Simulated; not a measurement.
Results of a calculation; reference values are marked as such.
Q: Lv XXVIII, 89 electrons, occupied as [Xe] 4f14 5d10 5f(5/2: 6, 7/2: 4) 6s1 (not the ground configuration). Code: a radial shooting solver on a logarithmic mesh with Libxc functionals. Model: Dirac Kohn-Sham, PBE, spin-unpolarised, spherical densities, finite nucleus; Fermi nuclear charge, rms radius 6.12 fm (estimated from 0.836 A^(1/3) + 0.57 fm). Some entries of the table are withheld. Estimate them.

orbital,occ.,eigenvalue (Ry),<r> (bohr),<r^2> (bohr^2)
1s1/2,2,-15557.29,(1),0.0001238
2s1/2,2,-3258.228,0.03748,0.001743
2p1/2,2,-3190.196,0.02864,(2)
2p3/2,4,-2211.127,0.04280,(3)
3s1/2,2,-916.8391,0.1000,0.01164
3p1/2,2,-880.6839,0.09189,(4)
3p3/2,4,-642.3160,0.1171,(5)
3d3/2,4,-582.9403,0.09958,0.01166
3d5/2,6,-544.1954,0.1063,0.01315
4s1/2,2,-301.3561,(6),0.05220
4p1/2,2,-282.9784,0.2093,0.05017
4p3/2,4,-213.9792,0.2546,0.07371
4d3/2,4,(7),0.2454,0.06938
4d5/2,6,(8),0.2570,0.07587
4f5/2,6,-136.1177,0.2356,0.06387
4f7/2,8,-132.9173,0.2410,0.06667
5s1/2,2,-115.4219,0.4183,0.1959
5p1/2,2,-106.8885,0.4221,(9)
5p3/2,4,-85.91927,0.5028,(10)
5d3/2,4,-73.15629,0.5206,0.3058
5d5/2,6,-70.12236,0.5414,0.3304
6s1/2,1,-56.16416,0.7626,0.6449
5f5/2,6,-54.53357,0.5762,0.3780
5f7/2,4,-53.75914,0.5859,0.3905

A: 
(1) 1s1/2 <r> (bohr): 0.009155
(2) 2p1/2 <r^2> (bohr^2): 0.001095
(3) 2p3/2 <r^2> (bohr^2): 0.002241
(4) 3p1/2 <r^2> (bohr^2): 0.01005
(5) 3p3/2 <r^2> (bohr^2): 0.01602
(6) 4s1/2 <r> (bohr): 0.2145
(7) 4d3/2 eigenvalue (Ry): -184.8567
(8) 4d5/2 eigenvalue (Ry): -174.1521
(9) 5p1/2 <r^2> (bohr^2): 0.2003
(10) 5p3/2 <r^2> (bohr^2): 0.2832

The run behind this took 0.23 s (wall time) on one thread (processor not recorded).
